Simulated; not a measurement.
PBE-D3(BJ) against CCSD(T) for [NbH4]+, multiplicity 1. Each level is taken at its own relaxed geometries (where no basis is named, def2-TZVP with def2 ECPs; no orbitals frozen; DFT functionals carry a dispersion term only where D3 is named).

The structure compared is the lowest at CCSD(T) among those that both levels reach and that pass the checks made (modes over 15 cm⁻¹, clear bonding, no singlet with degenerate open orbitals and, where defined, T1 under 0.022 for singlets or 0.03 for open shells and <S²> within 0.1 of the pure value). Its geometry at PBE-D3(BJ):

```xyz
5

Nb     0.0000     0.0000    -0.0002
H      0.0000     0.0000     1.7333
H      1.6345     0.0000    -0.5778
H     -0.8172     1.4155    -0.5778
H     -0.8172    -1.4155    -0.5778
```
Charge +1, spin multiplicity 1.

| quantity | HF | PBE-D3(BJ) | PBE0-D3(BJ) | CCSD(T) |
|---|---|---|---|---|
| four-coordinate with largest angles of 105° and 105° (C4v) above tetrahedral (Td) [sorted bond angles differing by up to 41°] (kcal/mol) | 11.5 | 0.4 | -0.1 | (withheld) |
| mean Nb–H bond (Å) | 1.714 | 1.733 | 1.719 | (withheld) |
| highest mode (cm⁻¹) | 2088 | 1903 | 1974 | (withheld) |
| harmonic zero-point energy (kcal/mol) | 16.46 | 15.04 | 15.54 | (withheld) |

Estimate the withheld CCSD(T) values from the levels shown.


- four-coordinate with largest angles of 105° and 105° (C4v) above tetrahedral (Td) [sorted bond angles differing by up to 41°] (kcal/mol), CCSD(T): 2.0
- mean Nb–H bond (Å), CCSD(T): 1.726
- highest mode (cm⁻¹), CCSD(T): 1950
- harmonic zero-point energy (kcal/mol), CCSD(T): 15.26

PBE-D3(BJ) − CCSD(T): four-coordinate with largest angles of 105° and 105° (C4v) above tetrahedral (Td) [sorted bond angles differing by up to 41°] (kcal/mol) -1.6; mean Nb–H bond (Å) +0.007; highest mode (cm⁻¹) -47; harmonic zero-point energy (kcal/mol) -0.22.

From some starts the two end differently, for example:
- square planar: PBE-D3(BJ) gives same bonds, tetrahedral (Td minimum, after following an imaginary mode); CCSD(T) gives same bonds, four-coordinate with largest angles of 105° and 105° (C4v minimum, after following an imaginary mode, +2.0 kcal/mol above the structure compared). CCSD(T) reaches the first structure from another start.

Energy differences are electronic, without zero-point terms. The ab initio and DFT runs are restricted. Only some starts were tried; other isomers or loose complexes may lie lower. Modes are matched by rank, not by symmetry. 

CCSD(T) is a level with limits of its own, so these are differences from it and not errors. Differences are taken before rounding.
Like structures have the same bonds, angles within 12° and torsions within 30°; open shells and d-metal species must also agree within 0.045 Å and 12 % in the top mode, and such a diatomic may not be both longer by over 0.015 Å and stiffer by over 3 % at one level, to screen out the grossest mismatches of electronic state.
CCSD(T): Frozen orbitals beyond the core potentials: 0.
Bonds are judged by distance (1.2 times the sum of covalent radii, 1.32 for bridging hydrogen, 1.5 where pieces are held stiffly; atoms across a flat four-ring of two O, N, S or halogen bridges, and doubly bridged s-block atoms, are not joined).
